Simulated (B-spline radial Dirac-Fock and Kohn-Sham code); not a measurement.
The computed values come from a radial B-spline solver: relaxed Dirac-Fock hole states (ΔSCF) with Breit and QED corrections and a finite nucleus. Free neutral atoms.

Q: Order these X-ray lines by photon energy, lowest first.
A. Cm Lℓ
B. Pd Kα1
C. Ac Lβ6
D. Au Lγ5
E. Fm Lα2
F. W Lβ1

A: F (9671.9 eV), A (12624.3 eV), D (12965.9 eV), C (14594.1 eV), E (16111.9 eV), B (21175.6 eV).
